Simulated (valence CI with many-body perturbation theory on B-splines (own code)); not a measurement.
Level structure of Md XCVII

Computed by configuration interaction combined with many-body perturbation theory (CI+MBPT): three valence electrons over a frozen Dirac-Fock core [He], a basis of 11 s, 11 p, 10 d, 8 f, 5 g, 2 h functions for each j, with the one-electron correlation potential Σ1 (screened to all orders), the two-electron term Σ2, the three-electron term Σ3, Breit, model QED; selected single and double excitations, second order for the rest, scaled by the run's own slope (own B-spline code, finite nucleus).

No measured spectrum was set against this ion. As an estimate, large intervals hold to a few tenths of a per cent, small ones and those within an open d or f shell to about a per cent.

Levels 46 to 90 of 195, with energies above the lowest level, (2s^2 2p1/2) J=1/2. "Leading %" is the weight of the configuration and term that name the level; weights of strongly mixed levels are sums over their largest components and can fall short, so below about 35 % the name and the second component can differ from the true leading terms, or belong to a minority configuration. In the jj column 3d3/2^4 stands for four electrons in 3d with j = 3/2. Lifetimes count E1, E2, E3, M1 and M2 decay at the calculated energies, and are blank where another channel may lead or the interval is too uncertain; long ones can be off by a factor of two.

```csv
No.,Configuration,Term,J,E (eV),Leading %,g,Lifetime,Leading jj
46,2s2p3s,²P°,1/2,30100,89,0.812,453 as,2s 2p3/2 3s (100 %)
47,2s2p3p,²D,5/2,30105,44,1.262,466 as,2s 2p3/2 3p1/2 (100 %)
48,2s2p3p,⁴P,3/2,30109,45,1.581,1.18 fs,2s 2p3/2 3p1/2 (100 %)
49,2s2p3s,²P°,3/2,30116,82,1.347,827 as,2s 2p3/2 3s (100 %)
50,2s2p3p,²P,1/2,30245,45,1.254,395 as,2s 2p3/2 3p1/2 (99 %)
51,2s2p3p,²D,3/2,30247,60,0.940,594 as,2s 2p3/2 3p1/2 (99 %)
52,2p²3s,⁴P,3/2,30432,88,1.620,984 as,2p1/2 2p3/2 3s (100 %)
53,2p²3s,²D,5/2,30446,66,1.263,900 as,2p1/2 2p3/2 3s (100 %)
54,2p²3s,²P,1/2,30448,66,1.264,510 as,2p1/2 2p3/2 3s (99 %)
55,2p²3s,²D,3/2,30459,64,0.906,533 as,2p1/2 2p3/2 3s (100 %)
56,2p²3p,⁴P°,1/2,30533,50,1.708,275 as,2p1/2 2p3/2 3p1/2 (100 %)
57,2p²3p,⁴D°,3/2,30537,53,1.086,276 as,2p1/2 2p3/2 3p1/2 (100 %)
58,2p²3p,²F°,5/2,30545,51,0.996,278 as,2p1/2 2p3/2 3p1/2 (100 %)
59,2p²3p,²P°,3/2,30640,44,1.263,281 as,2p1/2 2p3/2 3p1/2 (99 %)
60,2s²4s,²S,1/2,30886,98,1.978,1.06 fs,2s^2 4s (98 %)
61,2s²4p,²P°,1/2,30942,98,0.642,1.88 fs,2s^2 4p1/2 (98 %)
62,2s2p4s,⁴P°,1/2,31193,79,2.219,1.10 fs,2s 2p1/2 4s (100 %)
63,2s2p4s,⁴P°,3/2,31231,57,1.482,1.06 fs,2s 2p1/2 4s (100 %)
64,2s2p4p,⁴D,1/2,31242,68,0.347,1.02 fs,2s 2p1/2 4p1/2 (100 %)
65,2s2p4s,²P°,1/2,31245,90,0.743,1.15 fs,2s 2p1/2 4s (100 %)
66,2s2p4p,⁴D,3/2,31280,38,1.037,715 as,2s 2p1/2 4p1/2 (100 %)
67,2s2p4p,⁴P,1/2,31302,41,1.727,1.09 fs,2s 2p1/2 4p1/2 (100 %)
68,2p²4s,⁴P,1/2,31725,44,1.977,1.13 fs,2p1/2^2 4s (98 %)
69,2s²4p,²P°,3/2,31744,98,1.317,4.83 fs,2s^2 4p3/2 (98 %)
70,2p²4p,²P°,1/2,31770,48,0.641,522 as,2p1/2^2 4p1/2 (98 %)
71,2s²4d,²D,3/2,31775,99,0.782,325 as,2s^2 4d3/2 (99 %)
72,2s²4d,²D,5/2,31964,98,1.185,384 as,2s^2 4d5/2 (98 %)
73,2s²4f,²F°,5/2,31976,98,0.841,772 as,2s^2 4f5/2 (98 %)
74,2s2p3p,⁴D,7/2,32008,100,1.370,15.0 fs,2s 2p3/2 3p3/2 (100 %)
75,2s2p3p,²P,3/2,32026,54,1.439,926 as,2s 2p3/2 3p3/2 (99 %)
76,2s2p4p,⁴P,3/2,32050,30,1.360,2.11 fs,2s 2p1/2 4p3/2 (99 %)
77,2s2p3p,⁴P,5/2,32055,53,1.359,1.17 fs,2s 2p3/2 3p3/2 (99 %)
78,2s2p3p,²S,1/2,32064,46,1.288,555 as,2s 2p3/2 3p3/2 (100 %)
79,2s²4f,²F°,7/2,32065,98,1.127,800 as,2s^2 4f7/2 (98 %)
80,2s2p4d,⁴F°,3/2,32077,56,0.690,610 as,2s 2p1/2 4d3/2 (100 %)
81,2s2p4p,²D,5/2,32091,43,1.283,4.29 fs,2s 2p1/2 4p3/2 (99 %)
82,2s2p4p,²D,3/2,32092,39,1.251,1.29 fs,2s 2p1/2 4p3/2 (100 %)
83,2s2p4p,²P,1/2,32094,44,1.372,938 as,2s 2p1/2 4p3/2 (99 %)
84,2s2p3d,⁴D°,5/2,32112,42,1.178,159 as,2s 2p3/2 3d3/2 (98 %)
85,2s2p4d,²F°,5/2,32115,38,0.969,803 as,2s 2p1/2 4d3/2 (98 %)
86,2s2p3d,⁴D°,3/2,32120,19,1.106,191 as,2s 2p1/2 4d3/2 (57 %)
87,2s2p3d,²F°,7/2,32121,49,1.150,168 as,2s 2p3/2 3d3/2 (99 %)
88,2s2p4d,⁴D°,1/2,32125,48,0.551,241 as,2s 2p1/2 4d3/2 (95 %)
89,2s2p3d,⁴D°,3/2,32126,24,1.166,192 as,2s 2p3/2 3d3/2 (57 %)
90,2s2p3d,⁴P°,1/2,32136,77,1.979,159 as,2s 2p3/2 3d3/2 (95 %)
```

Where two levels of one J and parity lie close, their mixing, g and order are uncertain.

Timing: the run behind this took 71 s of wall time on one thread of Arm Neoverse V2. The host was shared, so the time is rough.
